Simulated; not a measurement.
Consider the ligand exchange at a B–O bond: `BO[CH2][GeH3]` + `[OH][AlH][OH]` → `B[O][AlH][OH]` + `O[CH2][GeH3]`.

Gas-phase electronic energies from the program, PBE0-D4/def2-TZVP geometries. CCSD(T)/CBS adds triple-zeta CCSD(T) − MP2 to the extrapolated MP2 energy (def2 sets, frozen cores). This one scheme is used for every species. Functionals use def2-TZVPP. B3LYP here is the variant with VWN-RPA as its local correlation; programs differ in this. For Ge outer-core shells are correlated without core-valence functions, which leaves a few kJ/mol of doubt a bond. Scalar relativity is left out up to krypton. One conformer a species, not always the lowest.

Task: Is it downhill or uphill in electronic energy at CCSD(T)/CBS, and by how much? (Best estimate.)

Result: The calculation gave: Uphill: ΔE = +0.10 eV.

Task: What do these levels give: PBE0-D4, B3LYP-D4, ωB97M-V, PBE0, B3LYP, HF/def2-TZVPP, MP2/def2-TZVPP, SCS-MP2/def2-TZVPP, MP2/def2-QZVPP, SCS-MP2/def2-QZVPP, MP2/CBS(def2), CCSD/CBS(def2)? (An estimate is asked.)

Result: The calculation gave: PBE0-D4 0.08, B3LYP-D4 0.08, ωB97M-V 0.08, PBE0 0.07, B3LYP 0.06, HF/def2-TZVPP -0.07, MP2/def2-TZVPP 0.11, SCS-MP2/def2-TZVPP 0.09, MP2/def2-QZVPP 0.11, SCS-MP2/def2-QZVPP 0.08, MP2/CBS(def2) 0.11, CCSD/CBS(def2) 0.07 eV.

Largest T1 diagnostic among the species: 0.014.

In def2-TZVPP, CCSD(T) changes the Hartree–Fock value by +0.17 eV (the triples alone add +0.03 eV) and MP2 changes it by +0.18 eV. From PBE to PBE0 (25 % exact exchange), in def2-TZVPP and without D4, ΔE moves by −0.05 eV.

Wall-clock times of runs on species here (6 to 11 atoms): PBE0-D4/def2-TZVPP single point (4 runs), 0.45 to 3.4 s each; wB97M-V/def2-TZVPP single point (4 runs), 1.4 to 13 s each; MP2/def2-QZVPP single point (3 runs), 9.5 to 35 s each; PBE0-D4/def2-TZVP vibrational analysis (3 runs), 11 s to 2.4 min each. They ran on 2 to 4 threads of various AMD EPYC, Arm Neoverse and Intel Xeon processors. The hosts were shared, so the times are rough. The program was a development build.
